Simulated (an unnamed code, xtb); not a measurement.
# Relative energy of two structures of H3PSiSn

Structure I is a singlet given by its coordinates and structure II is a singlet given by its coordinates. Both are isolated molecules in the gas phase, relaxed with B3LYP-D3(BJ)/def2-SVP.

I (Å):

```yaml
atoms:
  - { symbol: P, position_ang: [0.4381, 0.8107, 1.2883] }
  - { symbol: Si, position_ang: [-0.9586, 1.2203, -0.4119] }
  - { symbol: Sn, position_ang: [-0.2033, -1.4093, 0.6471] }
  - { symbol: H, position_ang: [-1.4716, -0.1409, -0.9494] }
  - { symbol: H, position_ang: [-0.3365, 1.8565, -1.6086] }
  - { symbol: H, position_ang: [-2.2094, 1.9466, -0.0488] }
```

Close contacts (Å): P1–Si2 2.24, P1–Sn3 2.40, Si2–Sn3 2.93, Si2–H4 1.55, Si2–H5 1.49, Si2–H6 1.49, Sn3–H4 2.40.

II (Å):

```xyz
6

P    -0.6147    1.8851   -0.7844
Si   -0.3445   -0.1571   -1.1121
Sn   -1.5449    1.4533    1.5944
H     0.2066   -0.7179   -2.3812
H    -0.6521   -1.2735   -0.1666
H    -1.7627    3.2194    1.8232
```

Close contacts (Å): P1–Si2 2.09, P1–Sn3 2.59, Si2–H4 1.49, Si2–H5 1.49, Sn3–H6 1.79.

Estimate which is lower in electronic energy at CCSD(T)/def2-TZVP, and by roughly how much.

The CCSD(T)/def2-TZVP calculation puts structure I lower, by 1.199 eV.

The same difference at several levels:

```tsv
level	geometry	E(II) − E(I) (eV)	departure from the last row (eV)	job, with rough time for the two
B3LYP-D3(BJ)/def2-SVP	B3LYP-D3(BJ)/def2-SVP	+1.038	−0.160	optimisation, 2.1 min
HF/def2-TZVP	B3LYP-D3(BJ)/def2-SVP	+1.011	−0.188	part of the CCSD(T) run
MP2/def2-TZVP	B3LYP-D3(BJ)/def2-SVP	+1.305	+0.106	part of the CCSD(T) run
CCSD(T)/def2-TZVP	B3LYP-D3(BJ)/def2-SVP	+1.199		single point, 75 s
```

The levels shown agree on the order. The largest departure from CCSD(T)/def2-TZVP is that of HF/def2-TZVP, 0.188 eV. Levels run at GFN2-xTB geometries aren't shown.

With harmonic frequencies from B3LYP-D3(BJ)/def2-SVP (ideal gas, rigid rotor, one conformer each, 600 K, 1 atm): on the last row, ΔE + ΔZPE = +1.115, ΔH = +1.157, ΔG = +1.011 eV.

The correlated steps freeze 14 core orbitals; the filled d shell of Sn is correlated, in a basis made for valence electrons. Atoms past krypton carry core potentials in the def2 sets and no spin–orbit term is included. Run with the unnamed code; the last row on 1 thread of Intel(R) Xeon(R) Platinum 8259CL CPU @ 2.50GHz (Skylake/Cascade Lake) on a shared host.

Time and hardware: 12 timed runs behind this (inputs of 6 atoms), on one thread of Intel Xeon Platinum 8259CL (Skylake/Cascade Lake). The machines were shared, so the times are rough. The unnamed code was a development build.
